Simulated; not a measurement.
Neutral curium inside a hard spherical wall (all orbitals vanish at R), configuration held at [Rn] 5f7 6d1 7s2 and not refilled when levels cross. Calculated with a radial shooting solver on a logarithmic mesh with Libxc functionals: scalar-relativistic Kohn-Sham, LDA (Slater exchange, Perdew-Wang correlation), spin-unpolarised, spherical densities, finite nucleus; Fermi nuclear charge, rms radius 5.8153 fm. Eigenvalues in eV, with the zero of energy where the potential of the charges vanishes at infinity; a dash marks a level that is unbound or too diffuse for the functional's potential to be trusted. A positive occupied level is held by the wall or, in an anion where self-interaction has pushed it up, behind a barrier. The pressure on the wall is -dE/dV.

\begin{tabular}{lrrrrrrrrr}
R (bohr) & E (hartree) & kinetic (hartree) & e(6p) & e(5f) & e(7s) & e(6d) & e(7p, empty) & e(7d, empty) & pressure (GPa) \\ \hline
free & -31184.0698 & 37301.846 & -26.123 & -6.946 & -4.694 & -2.186 & -1.186 & - & 0 \\
20 & -31184.0698 & 37301.846 & -26.123 & -6.946 & -4.694 & -2.186 & -1.185 & 0.732 & < 0.0001 \\
12 & -31184.0696 & 37301.848 & -26.096 & -6.919 & -4.675 & -2.162 & -1.093 & 1.973 & 0.00385 \\
5 & -31183.7682 & 37303.351 & -21.976 & -2.582 & 0.886 & 2.371 & 9.018 & 23.686 & 31.3 \\
4 & -31183.0786 & 37306.363 & -17.895 & 2.028 & 9.862 & 8.019 & 23.019 & 45.396 & 188 \\
3 & -31179.7659 & 37320.288 & -5.375 & 15.707 & 42.774 & 26.322 & 68.065 & 105.42 & 1870 \\
2.5 & -31173.5233 & 37344.495 & 12.865 & 33.061 & 91.896 & 52.619 & 129.19 & 179.94 & 7590 \\
1.5 & -31077.8150 & 37665.068 & 227.35 & 169.96 & 570.45 & 325.15 & 670.77 & 775.34 & 314000 \\
\end{tabular}

Timing: 8 timed runs behind this needed 0.21 to 0.27 s of wall time each (median 0.23 s), on one thread (processor not recorded).
